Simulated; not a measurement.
All-electron atom: Th I in [Rn] 6d2 7s2. Calculated with a radial shooting solver on a logarithmic mesh with Libxc functionals: scalar-relativistic Kohn-Sham, LB94 model potential, spin-polarised, spherical densities, finite nucleus; open shells are filled with parallel spins first (spin-orbit coupling, left out, can overturn this in heavy ions); Fermi nuclear charge, rms radius 5.7848 fm.

Radial electron density D(r) = 4 pi r^2 rho(r):

| r (bohr) | D(r) (e/bohr) | spin D(r) |
|---|---|---|
| 0.00145 | 31.84 | -0.0000117 |
| 0.001702 | 38.72 | -0.0000142 |
| 0.001997 | 46.70 | -0.0000171 |
| 0.002343 | 55.80 | -0.0000204 |
| 0.00275 | 65.94 | -0.0000242 |
| 0.003227 | 76.91 | -0.0000286 |
| 0.003757 | 87.79 | -0.0000332 |
| 0.004409 | 99.22 | -0.0000388 |
| 0.005173 | 109.9 | -0.0000455 |
| 0.006071 | 119.0 | -0.0000538 |
| 0.007124 | 125.6 | -0.0000645 |
| 0.008361 | 129.0 | -0.0000789 |
| 0.009811 | 128.8 | -0.0000975 |
| 0.01151 | 125.3 | -0.000119 |
| 0.0134 | 120.3 | -0.000137 |
| 0.01573 | 115.5 | -0.000134 |
| 0.01846 | 114.0 | -0.0000643 |
| 0.02166 | 118.6 | 0.000167 |
| 0.02542 | 130.4 | 0.000735 |
| 0.02983 | 147.5 | 0.00193 |
| 0.03501 | 164.7 | 0.00416 |
| 0.04108 | 175.0 | 0.00794 |
| 0.04782 | 173.8 | 0.0133 |
| 0.05612 | 161.6 | 0.0208 |
| 0.06586 | 146.1 | 0.0290 |
| 0.07729 | 138.9 | 0.0356 |
| 0.0907 | 146.5 | 0.0367 |
| 0.1064 | 161.8 | 0.0297 |
| 0.1249 | 168.1 | 0.0155 |
| 0.1466 | 153.1 | 0.00218 |
| 0.1706 | 125.7 | 0.00187 |
| 0.2002 | 103.8 | 0.0220 |
| 0.235 | 103.8 | 0.0544 |
| 0.2758 | 116.1 | 0.0731 |
| 0.3236 | 117.5 | 0.0565 |
| 0.3798 | 97.50 | 0.0163 |
| 0.4457 | 68.20 | -0.000450 |
| 0.523 | 47.21 | 0.0454 |
| 0.6088 | 39.11 | 0.128 |
| 0.7145 | 35.40 | 0.184 |
| 0.8384 | 29.39 | 0.147 |
| 0.9839 | 21.22 | 0.0460 |
| 1.155 | 14.51 | -0.00551 |
| 1.355 | 10.66 | 0.0902 |
| 1.59 | 8.428 | 0.328 |
| 1.866 | 6.445 | 0.603 |
| 2.172 | 4.601 | 0.780 |
| 2.549 | 3.046 | 0.808 |
| 2.992 | 2.034 | 0.692 |
| 3.511 | 1.396 | 0.504 |
| 4.12 | 0.9258 | 0.315 |
| 4.835 | 0.5456 | 0.167 |
| 5.673 | 0.2676 | 0.0721 |
| 6.658 | 0.1039 | 0.0245 |
| 7.751 | 0.03272 | 0.00675 |
| 9.096 | 0.007086 | 0.00126 |
| 10.67 | 0.001064 | 0.000161 |
| 12.53 | 0.0001053 | 0.0000136 |

D(r) has 4 maxima, at r = 0.00898, 0.0438, 0.122, 0.304 bohr, and minima at 0.0179, 0.0773, 0.217 bohr, inside which lie 1.85, 10.90, 30.22 electrons.

Cost: the calculation behind this took 3.6 s of wall time on one thread (processor not recorded).
